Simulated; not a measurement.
Geometry optimisation, DFT PBE, scalar-relativistic, plane waves, PAW.

Input file:

```yaml
accuracy: low
crystal:
  lattice:
    - [5.048742, 0.0, 0.0]
    - [2.524371, 4.372339, 0.0]
    - [0.0, 0.0, 18.036426]
  atoms:
    - { symbol: H, position: [0.1666667, 0.1666667, 0.0554434] }
    - { symbol: H, position: [0.6666667, 0.1666667, 0.0554434] }
    - { symbol: H, position: [0.1666667, 0.6666667, 0.0554434] }
    - { symbol: H, position: [0.6666667, 0.6666667, 0.0554434] }
    - { symbol: C, position: [0.1666667, 0.1666667, 0.1164311] }
    - { symbol: C, position: [0.6666667, 0.1666667, 0.1164311] }
    - { symbol: C, position: [0.1666667, 0.6666667, 0.1164311] }
    - { symbol: C, position: [0.6666667, 0.6666667, 0.1164311] }
    - { symbol: C, position: [-0.1666667, 0.3333333, 0.1450002] }
    - { symbol: C, position: [0.3333333, 0.3333333, 0.1450002] }
    - { symbol: C, position: [-0.1666667, 0.8333333, 0.1450002] }
    - { symbol: C, position: [0.3333333, 0.8333333, 0.1450002] }
    - { symbol: C, position: [-0.1666667, 0.3333333, 0.2307076] }
    - { symbol: C, position: [0.3333333, 0.3333333, 0.2307076] }
    - { symbol: C, position: [-0.1666667, 0.8333333, 0.2307076] }
    - { symbol: C, position: [0.3333333, 0.8333333, 0.2307076] }
    - { symbol: C, position: [0.0, 0.0, 0.2592767] }
    - { symbol: C, position: [0.5, 0.0, 0.2592767] }
    - { symbol: C, position: [0.0, 0.5, 0.2592767] }
    - { symbol: C, position: [0.5, 0.5, 0.2592767] }
    - { symbol: F, position: [0.5, 0.0, 0.3346797] }
    - { symbol: F, position: [0.0, 0.5, 0.3346797] }
    - { symbol: F, position: [0.5, 0.5, 0.3346797] }
basis:
  ecutwfc: 420.0
kpoints:
  mp_grid: { grid: [3, 3, 1] }
hamiltonian:
  xc: pbe
  pseudopotentials: { kind: paw, paw: { folder: soft_1 } }
scf:
  occupations: { method: fermi_dirac, width: 0.02 }
  lower_state_search: "off"
relax:
  f_tol: 0.08
  max_steps: 25
  adjacent_minimum: "off"
  constraints: [{ sites: [0, 1, 2, 3, 4, 5, 6, 7, 8, 9, 10, 11] }]
output:
  write_density: true
  write_potential: true
  elf: true
  volumetric_format: npy
```

Run as:

```bash
$ dft run input.yaml --threads 1 --pin off --max-ram 3072MiB --backend cpu --events-out ev --progress --plain --runs-dir out
```

Problem. Where does it end, and by what steps?

Solution. It converged. Limits of this set-up: thin slab, slab without dipole correction, odd electron count without spin, low accuracy level. After 3 steps the energy has fallen by 0.307 eV; C17 moved furthest, 0.13 Å.

```
step  energy less start (eV)  largest force component (eV/Å)  accepted
   0                  0.0000                           3.249       yes
   1                 -0.2460                           0.946       yes
   2                 -0.3057                           0.162       yes
   3                 -0.3070                           0.047       yes
```

```xyz
23
Lattice="5.0487 0.0000 0.0000 2.5244 4.3723 0.0000 0.0000 0.0000 18.0364" Properties=species:S:1:pos:R:3
H 1.262 0.729 1.000
H 3.787 0.729 1.000
H 2.524 2.915 1.000
H 5.049 2.915 1.000
C 1.262 0.729 2.100
C 3.787 0.729 2.100
C 2.524 2.915 2.100
C 5.049 2.915 2.100
C 0.000 1.457 2.615
C 2.524 1.457 2.615
C 1.262 3.644 2.615
C 3.787 3.644 2.615
C 0.000 1.446 4.192
C 2.524 1.457 4.176
C 1.272 3.649 4.192
C 3.777 3.649 4.192
C 0.000 0.000 4.548
C 2.524 0.004 4.685
C 1.265 2.184 4.685
C 3.783 2.184 4.685
F 2.524 0.003 6.062
F 1.265 2.185 6.062
F 3.784 2.185 6.062
```

Run time: 39 s on 1 thread of Arm Neoverse V2, with other jobs on the host, peak memory 0.52 GiB.
